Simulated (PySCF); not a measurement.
2-methylbut-2-ene (C5H10), SMILES CC=C(C)C. Atoms are numbered in the order given.

```xyz
15

C     -0.0788     2.1101     0.0000
C     -0.6770     0.7347     0.0000
C     -0.0422    -0.4507     0.0000
C      1.4548    -0.6206     0.0000
C     -0.8163    -1.7446     0.0000
H     -0.4101     2.6845     0.8833
H      1.0201     2.1043     0.0000
H     -0.4101     2.6845    -0.8833
H     -1.7743     0.7095     0.0000
H      1.7796    -1.1985     0.8835
H      1.7796    -1.1985    -0.8835
H      2.0020     0.3311     0.0000
H     -1.9032    -1.5755     0.0000
H     -0.5637    -2.3575     0.8839
H     -0.5637    -2.3575    -0.8839
```

Coordinates come from a B3LYP-D3(BJ)/def2-SVP optimisation.

Level of theory: CAM-B3LYP/def2-TZVP (PySCF).

ESP charges are fitted to the potential on shells at 1.4 to 2.0 van der Waals radii. Atomic charges (e):

| atom | ESP fit | Löwdin | meta-Löwdin | IAO | Mulliken |
|---|---|---|---|---|---|
| C1 | -0.41 | -0.30 | -0.33 | -0.41 | -0.34 |
| C2 | -0.20 | -0.19 | -0.14 | -0.16 | -0.13 |
| C3 | 0.40 | -0.23 | [?] | 0.02 | 0.03 |
| C4 | -0.53 | -0.27 | [?] | -0.41 | -0.35 |
| C5 | -0.86 | -0.27 | [?] | -0.41 | -0.35 |
| H6 | 0.13 | 0.13 | 0.11 | 0.14 | 0.12 |
| H7 | 0.13 | 0.12 | 0.11 | 0.13 | 0.10 |
| H8 | 0.13 | 0.13 | 0.11 | 0.14 | 0.12 |
| H9 | 0.13 | 0.14 | 0.10 | 0.13 | 0.10 |
| H10 | 0.15 | 0.13 | [?] | 0.14 | 0.12 |
| H11 | 0.15 | 0.13 | [?] | 0.14 | 0.12 |
| H12 | 0.14 | 0.12 | [?] | 0.14 | 0.11 |
| H13 | 0.20 | 0.13 | [?] | 0.14 | 0.11 |
| H14 | 0.23 | 0.13 | [?] | 0.14 | 0.12 |
| H15 | 0.23 | 0.13 | [?] | 0.14 | 0.12 |

Fill in the missing entries. (Estimate from the structure and the level; the computed values follow.)


- C3, meta-Löwdin: 0.03
- C4, meta-Löwdin: -0.33
- C5, meta-Löwdin: -0.33
- H10, meta-Löwdin: 0.11
- H11, meta-Löwdin: 0.11
- H12, meta-Löwdin: 0.11
- H13, meta-Löwdin: 0.11
- H14, meta-Löwdin: 0.11
- H15, meta-Löwdin: 0.11

Computed Mayer and Wiberg (Löwdin basis) orders of the bonds:
```tsv
bond	Mayer	Wiberg
C1–C2	0.94	1.30
C2–C3	1.87	1.92
C3–C4	0.93	1.22
C3–C5	0.95	1.22
C1–H6	0.97	0.90
C1–H7	0.99	0.90
C1–H8	0.97	0.90
C2–H9	0.96	0.82
C4–H10	0.97	0.89
C4–H11	0.97	0.89
C4–H12	0.99	0.89
C5–H13	0.99	0.90
C5–H14	0.97	0.89
C5–H15	0.97	0.89
```
